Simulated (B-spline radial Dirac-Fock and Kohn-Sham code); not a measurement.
## Fr⁶⁺: non-radiative channels of the 1s vacancy

System: the Fr⁶⁺ ion, configuration 1s2 2s2 2p6 3s2 3p6 3d10 4s2 4p6 4d10 4f14 5s2 5p6 5d10 6s2 6p1.

Input file task.json (cfg lists n, l and occupation; rrms is the nuclear radius in fm):

```json
{"items": [{
  "Z": 87,
  "q": 6,
  "cfg": [[1, 0, 2], [2, 0, 2], [2, 1, 6], [3, 0, 2], [3, 1, 6], [3, 2, 10], [4, 0, 2], [4, 1, 6], [4, 2, 10], [4, 3, 14], [5, 0, 2], [5, 1, 6], [5, 2, 10], [6, 0, 2], [6, 1, 1]],
  "A": 223,
  "rrms": 5.6951,
  "do": ["binding", "quiet", "decay"],
  "holes": ["K", "L1", "L2", "L3", "M1", "M2", "M3", "M4", "M5", "N1", "N2", "N3", "N4", "N5", "N6", "N7"]
}]}
```

Run with: `python xray_run.py task.json out`

These are calculated numbers from an atomic code on a B-spline grid; the model is one-electron (LDA, Dirac) transition rates at Dirac-Fock energies. Kinetic energies are configuration averages from the vacuum level; the two-hole energies are estimated from single-hole states. The rates lack the Breit term, which in heavy atoms raises K-L1L1 and K-L1L2.

| transition | kinetic energy (eV) | width (meV) | share (%) |
| --- | --- | --- | --- |
| K-L1L1 | 63476.7 | 174 | 9.2 |
| K-L1L2 | 64222.2 | 266 | 14.1 |
| K-L2L2 | 64871.5 | 20.6 | 1.1 |
| K-L1L3 | 67127.2 | 171 | 9.1 |
| K-L2L3 | 67807.7 | 383 | 20.3 |
| K-L3L3 | 70707.6 | 132 | 7.0 |
| K-L1M1 | 77639.2 | 70.7 | 3.8 |
| K-L1M2 | 77955.5 | 61.5 | 3.3 |
| K-L2M1 | 78368.2 | 43.6 | 2.3 |
| K-L1M3 | 78628.3 | 41.2 | 2.2 |
| K-L2M3 | 79361.5 | 77.6 | 4.1 |
| K-L1N1 | 81196.5 | 18.3 | 1.0 |
| K-L3M1 | 81247.9 | 27.2 | 1.4 |
| K-L1N2 | 81341.4 | 15.8 | 0.8 |
| K-L1N3 | 81514.3 | 10.5 | 0.6 |
| K-L3M2 | 81568.5 | 68.2 | 3.6 |
| K-L2N1 | 81934.0 | 10.7 | 0.6 |
| K-L3M3 | 82245.2 | 54.2 | 2.9 |
| K-L2N3 | 82252.6 | 19.1 | 1.0 |
| K-L3M4 | 82757.6 | 13.0 | 0.7 |
| K-L3N2 | 84956.0 | 16.6 | 0.9 |
| K-L3N3 | 85129.8 | 13.4 | 0.7 |
| K-M1M2 | 91991.8 | 10.2 | 0.5 |
| K-M2M3 | 92976.4 | 14.1 | 0.7 |

The listed channels hold 92 % of the non-radiative rate. Summed by principal shells, of 1.88 eV in all: KLL 60.9 %, KLM 26.2 %, KLN 6.6 %, KMM 2.7 %, KLO 1.5 %, KMN 1.3 %.
